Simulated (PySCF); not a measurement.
The aim was a calculation of calcium atom (Ca), singlet with M06/def2-TZVP in PySCF.

Here is a job for PySCF.
```python
from pyscf import gto, scf, dft

mol = gto.Mole()
mol.atom = '''
    Ca    0.00000000    0.00000000    0.00000000
'''
mol.basis = 'def2-tzvp'
mol.verbose = 4
mol.build()

mf = dft.RKS(mol)
mf0 = mf
mf = mf0.density_fit(auxbasis='def2-universal-jkfit')
mf0.xc = 'm06'
mf.kernel()
mf.analyze()
```

Output, abridged:

```
PySCF version 2.14.0

[INPUT] verbose = 4
[INPUT] num. atoms = 1
[INPUT] num. electrons = 20
[INPUT] charge = 0
[INPUT] spin (= nelec alpha-beta = 2S) = 0
[INPUT] symmetry False subgroup None
[INPUT] Mole.unit = angstrom
[INPUT] Symbol           X                Y                Z      unit          X                Y                Z       unit  Magmom
[...]
nuclear repulsion = 0
number of shells = 14
number of NR pGTOs = 73
number of NR cGTOs = 36
basis = def2-tzvp
ecp = {}

******** <class 'pyscf.df.df_jk.DFRKS'> ********
method = DFRKS
initial guess = minao
damping factor = 0
level_shift factor = 0
DIIS = <class 'pyscf.scf.diis.CDIIS'>
diis_start_cycle = 1
diis_space = 8
diis_damp = 0
SCF conv_tol = 1e-09
SCF conv_tol_grad = None
SCF max_cycles = 50
direct_scf = False
XC library pyscf.dft.libxc version 7.1.2
    S. Lehtola, C. Steigemann, M. J. T. Oliveira, and M. A. L. Marques,  SoftwareX 7, 1–5 (2018)
XC functionals = LDA,VWN
    P. A. M. Dirac,  Math. Proc. Cambridge Philos. Soc. 26, 376 (1930)
    F. Bloch,  Z. Phys. 57, 545 (1929)
    S. H. Vosko, L. Wilk, and M. Nusair,  Can. J. Phys. 58, 1200 (1980)
radial grids:
    Treutler-Ahlrichs [JCP 102, 346 (1995); DOI:10.1063/1.469408] (M4) radial grids

becke partition: Becke, JCP 88, 2547 (1988); DOI:10.1063/1.454033
pruning grids: <function nwchem_prune>
grids dens level: 3
symmetrized grids: False
atomic radii adjust function: <function treutler_atomic_radii_adjust>
small_rho_cutoff = 0
Set gradient conv threshold to 3.16228e-05
Initial guess from minao.
tot grids = 20424
init E= -675.6732283985
[...]
cycle= 1 E= -675.714728972357  delta_E= -0.0415  |g|= 0.0389  |ddm|= 0.294
[...]
cycle= 2 E= -675.714838587936  delta_E= -0.00011  |g|= 0.0176  |ddm|= 0.0587
[...]
cycle= 3 E= -675.714889611104  delta_E= -5.1e-05  |g|= 0.00228  |ddm|= 0.0296
[...]
cycle= 4 E= -675.7148907791  delta_E= -1.17e-06  |g|= 5.29e-05  |ddm|= 0.00639
[...]
cycle= 5 E= -675.714890780467  delta_E= -1.37e-09  |g|= 3.91e-07  |ddm|= 0.000364
[...]
cycle= 6 E= -675.714890780467  delta_E= -4.55e-13  |g|= 2.37e-09  |ddm|= 1.92e-06
[...]
Extra cycle  E= -675.714890780467  delta_E= 4.55e-13  |g|= 1.74e-09  |ddm|= 2.52e-08
converged SCF energy = -675.714890780467
**** SCF Summaries ****
Total Energy =                        -675.714890780466931
Nuclear Repulsion Energy =               0.000000000000000
One-electron Energy =                 -926.695555423881046
Two-electron Energy =                  250.980664643414116
Two-electron Coulomb Energy =          285.144431288126100
DFT Exchange-Correlation Energy =      -34.163766644711970
HOMO-LUMO gap [eV] =                     1.959615054114480
**** MO energy ****
[...]
 ** Mulliken pop on meta-lowdin orthogonal AOs  **
 ** Mulliken pop  **
[...]
 ** Mulliken atomic charges  **
charge of    0Ca =     -0.00000
Dipole moment(X, Y, Z, Debye):  0.00000, -0.00000, -0.00000
```

Problem. Find the mistake and give the fix.

Solution. xc was set on the first object after density_fit() had made a second one. The run ends without an error, but with the wrong result: -675.71489 Eh against -677.53524 Eh for the correct input (1142.3 kcal/mol). Signs: functional in use LDA,VWN in place of m06. Mend: set xc on the object that is run, either ahead of density_fit() or, as in the correct input below (the source of the M06 energy above), with density fitting left out.
```diff
 mf = dft.RKS(mol)
-mf0 = mf
-mf = mf0.density_fit(auxbasis='def2-universal-jkfit')
-mf0.xc = 'm06'
+mf.xc = 'm06'
 mf.kernel()
```
